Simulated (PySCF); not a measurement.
H3BN, charge +1, triplet, geometry from GFN2-xTB of the parent state (a higher spin typed on purpose: for a closed-shell molecule this is an excited state); R2SCAN/def2-SV(P) run with PySCF.

Here is a job for PySCF.
```python
from pyscf import gto, scf, dft

mol = gto.Mole()
mol.atom = '''
    B     0.72191147   -0.07271956    0.28604142
    N    -0.47574358    0.04792259   -0.18850285
    H     1.78645177   -0.17995280    0.70784191
    H    -0.95409398    0.93158201   -0.39777808
    H    -1.11171008   -0.72348951   -0.42075099
'''
mol.basis = 'def2-sv(p)'
mol.charge = 1
mol.spin = 2
mol.verbose = 4
mol.build()

mf = dft.ROKS(mol)
mf.xc = 'r2scan'
mf.kernel()
```

It wrote (shortened):

```
PySCF version 2.14.0

[INPUT] verbose = 4
[INPUT] num. atoms = 5
[INPUT] num. electrons = 14
[INPUT] charge = 1
[INPUT] spin (= nelec alpha-beta = 2S) = 2
[INPUT] symmetry False subgroup None
[INPUT] Mole.unit = angstrom
[INPUT] Symbol           X                Y                Z      unit          X                Y                Z       unit  Magmom
[...]
nuclear repulsion = 28.5585872845689
number of shells = 18
number of NR pGTOs = 60
number of NR cGTOs = 34
basis = def2-sv(p)
ecp = {}

******** <class 'pyscf.dft.roks.ROKS'> ********
method = ROKS
initial guess = minao
damping factor = 0
level_shift factor = 0
DIIS = <class 'pyscf.scf.diis.CDIIS'>
diis_start_cycle = 1
diis_space = 8
diis_damp = 0
SCF conv_tol = 1e-09
SCF conv_tol_grad = None
SCF max_cycles = 50
direct_scf = True
direct_scf_tol = 1e-13
num. doubly occ = 6  num. singly occ = 2
XC library pyscf.dft.libxc version 7.1.2
    S. Lehtola, C. Steigemann, M. J. T. Oliveira, and M. A. L. Marques,  SoftwareX 7, 1–5 (2018)
XC functionals = r2scan
    J. W. Furness, A. D. Kaplan, J. Ning, J. P. Perdew, and J. Sun,  J. Phys. Chem. Lett. 11, 8208–8215 (2020)
    J. W. Furness, A. D. Kaplan, J. Ning, J. P. Perdew, and J. Sun,  J. Phys. Chem. Lett. 11, 9248–9248 (2020)
    J. W. Furness, A. D. Kaplan, J. Ning, J. P. Perdew, and J. Sun,  J. Phys. Chem. Lett. 11, 8208–8215 (2020)
    J. W. Furness, A. D. Kaplan, J. Ning, J. P. Perdew, and J. Sun,  J. Phys. Chem. Lett. 11, 9248–9248 (2020)
radial grids:
    Treutler-Ahlrichs [JCP 102, 346 (1995); DOI:10.1063/1.469408] (M4) radial grids

becke partition: Becke, JCP 88, 2547 (1988); DOI:10.1063/1.454033
pruning grids: <function nwchem_prune>
grids dens level: 3
symmetrized grids: False
atomic radii adjust function: <function treutler_atomic_radii_adjust>
small_rho_cutoff = 0
Set gradient conv threshold to 3.16228e-05
tot grids = 57376
init E= -81.3201420986813
[...]
cycle= 1 E= -80.736310172154  delta_E= 0.584  |g|= 0.248  |ddm|= 1.68
[...]
cycle= 2 E= -80.3486080618183  delta_E= 0.388  |g|= 1.02  |ddm|= 0.923

WARN: HOMO -0.274405545546502 >= LUMO -0.651922734146527

cycle= 3 E= -80.2347412884359  delta_E= 0.114  |g|= 0.518  |ddm|= 1.41
[...]
cycle= 4 E= -80.5398723188799  delta_E= -0.305  |g|= 0.628  |ddm|= 1.36
[...]
cycle= 5 E= -80.7521551617019  delta_E= -0.212  |g|= 0.193  |ddm|= 0.82
[...]
cycle= 6 E= -80.747839237277  delta_E= 0.00432  |g|= 0.232  |ddm|= 0.0378
[...]
cycle= 7 E= -80.7391084765214  delta_E= 0.00873  |g|= 0.284  |ddm|= 0.0395
[...]
cycle= 8 E= -80.7619445217435  delta_E= -0.0228  |g|= 0.132  |ddm|= 0.131
[...]
cycle= 9 E= -80.4932567051503  delta_E= 0.269  |g|= 0.717  |ddm|= 0.823
[...]
cycle= 10 E= -80.4919349282366  delta_E= 0.00132  |g|= 0.719  |ddm|= 0.0023
[...]
cycle= 11 E= -80.4976543411356  delta_E= -0.00572  |g|= 0.708  |ddm|= 0.0121
[...]
cycle= 12 E= -80.5074958200428  delta_E= -0.00984  |g|= 0.687  |ddm|= 0.0265
[...]
cycle= 13 E= -80.5050775003421  delta_E= 0.00242  |g|= 0.691  |ddm|= 0.0138
[...]
cycle= 14 E= -80.5031055653566  delta_E= 0.00197  |g|= 0.693  |ddm|= 0.0078
[...]
cycle= 15 E= -80.5034375725165  delta_E= -0.000332  |g|= 0.694  |ddm|= 0.00907
[...]
cycle= 16 E= -80.7674247466106  delta_E= -0.264  |g|= 0.0443  |ddm|= 0.806
[...]
cycle= 17 E= -80.5401915260105  delta_E= 0.227  |g|= 0.635  |ddm|= 0.79
[...]
cycle= 18 E= -80.5977671816632  delta_E= -0.0576  |g|= 0.547  |ddm|= 0.176
[...]
cycle= 19 E= -80.6009738890086  delta_E= -0.00321  |g|= 0.532  |ddm|= 0.0219
[...]
cycle= 20 E= -80.6018364356677  delta_E= -0.000863  |g|= 0.528  |ddm|= 0.00725
[...]
cycle= 21 E= -80.5947809296164  delta_E= 0.00706  |g|= 0.543  |ddm|= 0.0146
[...]
cycle= 22 E= -80.5848418234261  delta_E= 0.00994  |g|= 0.559  |ddm|= 0.0289
[...]
cycle= 23 E= -80.575347965265  delta_E= 0.00949  |g|= 0.575  |ddm|= 0.0255
[...]
cycle= 24 E= -80.5979822328003  delta_E= -0.0226  |g|= 0.547  |ddm|= 0.0855
[...]
cycle= 25 E= -80.7468322916488  delta_E= -0.149  |g|= 0.178  |ddm|= 0.584
[...]
cycle= 26 E= -80.750083586647  delta_E= -0.00325  |g|= 0.201  |ddm|= 0.215
[...]
cycle= 27 E= -80.7479707025698  delta_E= 0.00211  |g|= 0.213  |ddm|= 0.0136
[...]
cycle= 28 E= -80.7595667812564  delta_E= -0.0116  |g|= 0.142  |ddm|= 0.104
[...]
cycle= 29 E= -80.6190804075411  delta_E= 0.14  |g|= 0.507  |ddm|= 0.694
[...]
cycle= 30 E= -80.7559640015658  delta_E= -0.137  |g|= 0.104  |ddm|= 0.794
[...]
cycle= 31 E= -80.7655442184353  delta_E= -0.00958  |g|= 0.0314  |ddm|= 0.151
[...]
cycle= 32 E= -80.765596640625  delta_E= -5.24e-05  |g|= 0.031  |ddm|= 0.341
[...]
cycle= 33 E= -80.7678038023984  delta_E= -0.00221  |g|= 0.0347  |ddm|= 0.177
[...]
cycle= 34 E= -80.5618546086977  delta_E= 0.206  |g|= 0.603  |ddm|= 0.765
[...]
cycle= 35 E= -80.5553438729852  delta_E= 0.00651  |g|= 0.61  |ddm|= 0.0337
[...]
cycle= 36 E= -80.5277787670634  delta_E= 0.0276  |g|= 0.651  |ddm|= 0.111
[...]
cycle= 37 E= -80.595106730209  delta_E= -0.0673  |g|= 0.545  |ddm|= 0.421
[...]
cycle= 38 E= -80.5394057654384  delta_E= 0.0557  |g|= 0.624  |ddm|= 0.23
[...]
cycle= 39 E= -80.5352719429537  delta_E= 0.00413  |g|= 0.628  |ddm|= 0.071
[...]
cycle= 40 E= -80.5347922914651  delta_E= 0.00048  |g|= 0.629  |ddm|= 0.0178
[...]
cycle= 41 E= -80.5367090153515  delta_E= -0.00192  |g|= 0.627  |ddm|= 0.022
[...]
cycle= 42 E= -80.7443824415053  delta_E= -0.208  |g|= 0.0623  |ddm|= 0.629
[...]
cycle= 43 E= -80.752271042935  delta_E= -0.00789  |g|= 0.142  |ddm|= 0.206
[...]
cycle= 44 E= -80.7580154058693  delta_E= -0.00574  |g|= 0.0766  |ddm|= 0.0646
[...]
cycle= 45 E= -80.7599495218923  delta_E= -0.00193  |g|= 0.0627  |ddm|= 0.0314
[...]
cycle= 46 E= -80.7638031273308  delta_E= -0.00385  |g|= 0.0944  |ddm|= 0.36
[...]
cycle= 47 E= -80.7634649713177  delta_E= 0.000338  |g|= 0.103  |ddm|= 0.03
[...]
cycle= 48 E= -80.7643126285407  delta_E= -0.000848  |g|= 0.094  |ddm|= 0.0135
[...]
cycle= 49 E= -80.7636570622611  delta_E= 0.000656  |g|= 0.0402  |ddm|= 0.187
[...]
cycle= 50 E= -80.7660178681748  delta_E= -0.00236  |g|= 0.0626  |ddm|= 0.136
SCF not converged.
SCF energy = -80.7660178681748
```

The run did not converge; its last values are not results.
